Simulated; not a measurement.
Values are calculated unless marked as measured or tabulated.
Neutral livermorium, configuration [Rn] 5f14 6d9.75 7s2 7p4 6f0.25 (fractional occupations, a model configuration). Code: a radial shooting solver on a logarithmic mesh with Libxc functionals. Model: Dirac Kohn-Sham, exchange-only PBE, spin-unpolarised, spherical densities, point nucleus; open shells fill j = l - 1/2 first.

Radial electron density D(r) = 4 pi r^2 rho(r):

```
   r/bohr * D(r) (the largest magnitude, 239, reaches the edge; | marks zero)
 0.001729 |                                  *
 0.002579 |                                           *
 0.003848 |                                                 *
 0.005695 |                                                  *
 0.008496 |                                            *
  0.01257 |                                        *
  0.01876 |                                              *
  0.02776 |                                                     *
  0.04141 |                                               *
  0.06129 |                                               *
  0.09143 |                                                      *
   0.1364 |                                       *
   0.2019 |                                           *
   0.3011 |                        *
   0.4457 |                  *
   0.6648 |            *
   0.9839 |     *
    1.468 |  *
    2.172 |*
    3.241 *
    4.835 *
    7.155 *
    10.67 *
     15.8 *
    23.57 *
    34.88 *
    52.03 *
```

D(r) has 7 maxima, at r = 0.00481, 0.0287, 0.0844, 0.199, 0.456, 29.0, 29.5 bohr, and minima at 0.0126, 0.0506, 0.145, 0.389, 29.2 bohr, inside which lie 2.32, 10.44, 30.33, 63.85, 115.81 electrons.

Run time: the calculation behind this took 0.44 s (wall time) on one thread (processor not recorded).
